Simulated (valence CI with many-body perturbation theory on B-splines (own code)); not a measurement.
Cm15+: electric-dipole lines

Calculated by configuration interaction combined with many-body perturbation theory (CI+MBPT): three valence electrons over a frozen Dirac-Fock core [Xe] 4f14 5d10, a basis of 8 s, 8 p, 9 d, 9 f, 6 g, 3 h, 2 i functions for each j, with the one-electron correlation potential Σ1 (screened to all orders), the two-electron term Σ2, the three-electron term Σ3, Breit, model QED; selected single and double excitations, second order for the rest (own B-spline code, finite nucleus).

No measured spectrum was set against this ion. As an estimate, terms of the open shell hold to a few per cent of their energy, and close levels can change places; configurations with another count of f electrons can be misplaced by thousands of cm⁻¹. Core correlation moves these levels by up to 15000 cm⁻¹, and in measured spectra 5 to 20 % of such shifts remained as error; rates that hang on mixing are uncertain with them. The lowest computed level is not the ground level that NIST lists (2F°5/2, for many ions itself from theory).

Lines 51 to 100 of 204 in falling wavelength, among levels below 526780 cm⁻¹, chosen from the strongest by gf and those to the six lowest levels. Wavelengths and rates use the calculated energies, so an error of 5000 cm⁻¹ moves a line at 47.90 nm by 2.4 % and its rate by three times that or more. Electric multipoles are in the length gauge, E1 and E2 with the static RPA response of the core. Weak lines are less certain than strong ones. Lines between different terms over intervals too small for the method are left out, as are lines whose strength nearly cancels. The highest levels of a list are the least certain.

Levels are named by their leading jj configuration (3d3/2^4 stands for four electrons in 3d with j = 3/2), which in mixed levels can hold well under half, so a name can repeat and another be missing. Letters in brackets count levels of one name in rising energy.

```tsv
λ vac (nm)	Upper	Lower	A (s⁻¹)	log gf	Branch %
47.90	(5f5/2 5f7/2 6p1/2) J=11/2	(5f5/2 5f7/2 6s) J=9/2 [b]	1.21e+09	-0.30	20.5
47.88	(5f5/2 5f7/2 6p1/2) J=7/2	(5f5/2 5f7/2 6s) J=5/2 [a]	9.44e+08	-0.59	15.4
47.83	(5f5/2^2 6p1/2) J=5/2	(5f5/2 5f7/2 6s) J=7/2 [a]	5.73e+07	-1.93	0.9
47.65	(5f5/2 6s 6p1/2) J=3/2	(5f5/2 6s^2) J=5/2	1.78e+09	-0.62	95.2
47.51	(6s 6p1/2 6p3/2) J=5/2	(6s^2 6p3/2) J=3/2	1.74e+09	-0.45	64.0
47.50	(5f5/2^2 6p1/2) J=9/2	(5f5/2^2 6s) J=9/2	1.69e+09	-0.24	30.1
47.44	(5f5/2 5f7/2 6p1/2) J=11/2	(5f7/2^2 6s) J=13/2	3.38e+07	-1.86	0.6
47.41	(5f5/2 5f7/2 6p1/2) J=5/2	(5f5/2 5f7/2 6s) J=7/2 [b]	6.14e+08	-0.91	10.3
47.34	(5f5/2 5f7/2 6p1/2) J=5/2	(5f5/2 5f7/2 6s) J=5/2 [a]	1.11e+09	-0.65	18.6
47.15	(5f5/2 5f7/2 6p1/2) J=7/2	(5f5/2 5f7/2 6s) J=9/2 [b]	4.38e+08	-0.93	7.1
47.14	(5f5/2 6s 6p1/2) J=5/2 [b]	(5f5/2 6s^2) J=5/2	2.19e+09	-0.36	95.8
46.93	(5f5/2 5f7/2 6p1/2) J=9/2 [b]	(5f5/2 5f7/2 6s) J=7/2 [b]	8.26e+08	-0.56	14.9
46.71	(5f7/2 6s 6p1/2) J=7/2 [a]	(5f5/2 6s^2) J=5/2	4.73e+08	-0.91	61.3
46.61	(5f5/2 5f7/2 6p1/2) J=11/2	(5f5/2 5f7/2 6s) J=9/2 [a]	8.10e+08	-0.50	13.8
46.46	(5f5/2^2 6p1/2) J=9/2	(5f5/2^2 6s) J=7/2	2.84e+09	-0.04	50.6
46.39	(5f5/2 5f7/2 6p1/2) J=9/2 [a]	(5f5/2 5f7/2 6s) J=9/2 [a]	1.71e+09	-0.26	28.8
46.31	(5f7/2 6p1/2^2) J=7/2	(5f5/2^2 6s) J=9/2	9.06e+07	-1.63	0.7
46.27	(5f7/2 6s 6p1/2) J=7/2 [b]	(5f7/2 6s^2) J=7/2	2.17e+09	-0.25	93.0
46.25	(5f5/2^2 6p1/2) J=5/2	(5f5/2^2 6s) J=5/2	2.15e+09	-0.38	31.9
46.25	(5f7/2 6s 6p1/2) J=5/2	(5f7/2 6s^2) J=7/2	2.01e+09	-0.41	88.4
46.16	(5f5/2 5f7/2 6p1/2) J=9/2 [b]	(5f5/2 5f7/2 6s) J=9/2 [b]	1.42e+09	-0.34	25.5
46.09	(5f5/2 5f7/2 6p1/2) J=9/2 [a]	(5f5/2 5f7/2 6s) J=7/2 [a]	2.24e+08	-1.15	3.8
45.99	(5f5/2^2 6p1/2) J=3/2	(5f5/2^2 6s) J=5/2	3.20e+09	-0.39	57.7
45.89	(5f5/2 5f7/2 6p1/2) J=7/2	(5f5/2 5f7/2 6s) J=9/2 [a]	8.11e+08	-0.69	13.2
45.74	(6s 6p1/2^2) J=1/2	(6s^2 6p1/2) J=1/2	3.96e+09	-0.60	100.0
45.59	(5f5/2 5f7/2 6p1/2) J=7/2	(5f5/2 5f7/2 6s) J=7/2 [a]	2.17e+09	-0.27	35.4
45.50	(5f5/2^2 6p1/2) J=5/2	(5f5/2^2 6s) J=3/2	3.27e+09	-0.22	48.6
45.32	(5f7/2 6p1/2^2) J=7/2	(5f5/2^2 6s) J=7/2	5.53e+07	-1.87	0.4
45.30	(5f5/2 5f7/2 6p1/2) J=11/2	(5f5/2 5f7/2 6s) J=11/2 [a]	2.48e+09	-0.04	42.1
45.24	(5f5/2^2 6p1/2) J=3/2	(5f5/2^2 6s) J=3/2	1.08e+09	-0.88	19.5
45.13	(5f5/2^2 6p1/2) J=9/2	(5f7/2 6s 6p1/2) J=7/2 [b]	4.47e+08	-0.86	8.0
45.10	(5f5/2 5f7/2 6p1/2) J=5/2	(5f5/2 5f7/2 6s) J=7/2 [a]	3.25e+09	-0.23	54.3
45.10	(5f5/2 5f7/2 6p1/2) J=9/2 [a]	(5f5/2 5f7/2 6s) J=11/2 [a]	2.09e+09	-0.20	35.2
44.96	(5f5/2 5f7/2 6p1/2) J=9/2 [b]	(5f5/2 5f7/2 6s) J=9/2 [a]	1.73e+08	-1.28	3.1
44.95	(5f5/2^2 6s) J=7/2	(5f7/2 6s^2) J=7/2	3.28e+08	-1.10	89.2
44.67	(5f5/2 5f7/2 6p1/2) J=9/2 [b]	(5f5/2 5f7/2 6s) J=7/2 [a]	4.83e+08	-0.84	8.7
44.46	(5f5/2^2 6p1/2) J=7/2	(5f5/2^2 6s) J=9/2	3.41e+09	-0.09	46.4
44.23	(5f5/2 6p1/2^2) J=5/2	(5f7/2 6s 6p1/2) J=7/2 [a]	9.25e+08	-0.79	6.6
44.15	(5f5/2 5f7/2 6p1/2) J=7/2	(5f5/2^2 6s) J=5/2	7.81e+08	-0.74	12.8
44.07	(5f7/2 6p1/2^2) J=7/2	(5f7/2 6s 6p1/2) J=5/2	2.13e+09	-0.31	15.9
44.05	(5f7/2 6p1/2^2) J=7/2	(5f7/2 6s 6p1/2) J=7/2 [b]	4.14e+09	-0.02	30.9
44.01	(5f5/2^2 6s) J=9/2	(5f7/2 6s^2) J=7/2	4.16e+07	-1.92	100.0
43.86	(5f5/2 6p1/2^2) J=5/2	(5f5/2 6s 6p1/2) J=5/2 [b]	4.29e+09	-0.13	30.6
43.74	(5f5/2 5f7/2 6p1/2) J=9/2 [b]	(5f5/2 5f7/2 6s) J=11/2 [a]	1.84e+09	-0.28	33.3
43.69	(5f5/2 5f7/2 6p1/2) J=5/2	(5f5/2^2 6s) J=5/2	1.86e+08	-1.50	3.1
43.64	(5f5/2^2 6p1/2) J=9/2	(5f7/2 6s 6p1/2) J=9/2	9.13e+07	-1.58	1.6
43.56	(6s 6p1/2 6p3/2) J=3/2 [b]	(6s^2 6p3/2) J=3/2	1.66e+09	-0.72	4.9
43.55	(5f5/2^2 6p1/2) J=7/2	(5f5/2^2 6s) J=7/2	2.34e+09	-0.27	31.9
43.42	(5f5/2 6p1/2^2) J=5/2	(5f5/2 6s 6p1/2) J=3/2	2.96e+09	-0.30	21.1
43.25	(5f5/2 5f7/2 6p1/2) J=11/2	(5f5/2^2 6s) J=9/2	1.12e+09	-0.42	19.0
```

The run behind this took 4.9 min of wall time on one thread of AMD EPYC 7R43 (Zen 3). The host was shared, so the time is rough.
